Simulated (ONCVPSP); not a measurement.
## Building the ONCV potential for Th (PBE, scalar-relativistic).

```
Element                 : Th (Z = 90)
Generator               : ONCVPSP 4.0.1
Type                    : optimised norm-conserving Vanderbilt (ONCV)
Functional              : PBE
Relativity              : scalar-relativistic
Frozen core             : [Xe] 4f14 5d10 6s2
Valence charge          : 10
Reference configuration : 6p6 6d2 7s2
Partial waves           : 7s: rc 3.50 bohr, ncon 3, nbas 7, qcut 2 1/bohr, 2 projectors, debl 1.7 Ha; 6p: rc 1.85 bohr, ncon 4, nbas 9, qcut 3.7 1/bohr, 2 projectors, debl 1.2 Ha; 6d: rc 4.00 bohr, ncon 4, nbas 8, qcut 4.7 1/bohr, 2 projectors, debl 2.8 Ha; f scattering state at 0.03 Ha: rc 3.15 bohr, ncon 3, nbas 7, qcut 4.1 1/bohr, 2 projectors, debl 2.4 Ha
Local potential         : polynomial inside 1.70 bohr (lpopt 5, dvloc0 0 Ha)
Core correction         : none
```

Task: Does the generator finish with these settings?

Result: No. ONCVPSP 4.0.1 stopped with "ERROR pspot: first pseudo wave function has node, program will stop": the optimised pseudo-wave of the first projector has a node, so the radial equation cannot be inverted for a potential. It happened in the s channel.

Time and hardware: the ONCVPSP run behind this lasted 0.84 s of wall time on one thread (processor not recorded).
